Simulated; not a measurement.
# Relative stability

Two relaxed structures of CH$_{3}$BSSi, closed shell (PBE0-D4/def2-TZVP; forces vanish, vibrations not checked).

A:

```
7
angstrom
Si 0.0314 -0.8922 0.8628
B 0.0039 0.5672 -0.4346
C -0.0339 1.5631 -1.4094
S -0.0786 2.6758 -2.5011
H -0.9736 -0.7230 1.9447
H 1.3697 -1.0925 1.4776
H -0.3188 -2.0984 0.0599
```

B:

```xyz
7
angstrom
Si -0.3844 -0.9008 0.7067
B -0.1229 0.4682 -0.4779
C 0.0812 1.4612 -1.3715
S 0.2428 2.7802 -2.2994
H -0.9851 -0.7306 2.0485
H 0.8113 2.2650 -3.4223
H -0.0196 -2.3093 0.4350
```

Computed with an electronic-structure code (basis: def2-TZVPP); correlated methods freeze the cores. B3LYP uses VWN-RPA correlation.

**Question.** Which structure is lower at CCSD(T), and by how much? (Judge from chemistry; the value comes from the calculation.)

**Answer.** The calculation gives: A, by 7.35 kcal/mol (electronic energy, against the other). By their contacts, A is CH₃BSSi ([SiH3][B][C][S]) and B is CH₃BSSi ([SiH2][B][C][SH]).

**Question.** Do the other methods give the same order? (A judgement: the text doesn't fix the answer.)

**Answer.** By the calculation: Not all: PBE-D4 gives the other order.

```json
{"method": "PBE-D4", "E(B) − E(A) (kcal/mol)": "-0.99"}
{"method": "r2SCAN-D4", "E(B) − E(A) (kcal/mol)": "1.23"}
{"method": "PBE0-D4", "E(B) − E(A) (kcal/mol)": "2.75"}
{"method": "B3LYP-D4", "E(B) − E(A) (kcal/mol)": "4.37"}
{"method": "wB97M-V", "E(B) − E(A) (kcal/mol)": "8.78"}
{"method": "HF", "E(B) − E(A) (kcal/mol)": "17.18"}
{"method": "MP2", "E(B) − E(A) (kcal/mol)": "7.41"}
{"method": "CCSD", "E(B) − E(A) (kcal/mol)": "10.16"}
{"method": "CCSD(T)", "E(B) − E(A) (kcal/mol)": "7.35"}
```

The T1 diagnostic stays at or below 0.030. The T1 diagnostic is large here, which may signal multireference character or strong orbital relaxation, so CCSD(T) is less sure. The restricted Hartree–Fock reference is unstable towards an unrestricted one at one or more of these structures.

Labels in which every atom is bracketed show which atoms are joined, not bond orders.

For scale, one of the runs: CCSD(T)/def2-TZVPP, 188 basis functions, launched by `dft run in.yaml --threads 2 --pin off --events-out ev --progress --plain --max-ram 4352MiB`. The run took 60 s on 2 CPU threads of an Intel Xeon 6975P-C (shared host), with 2 GiB of host memory at its peak.
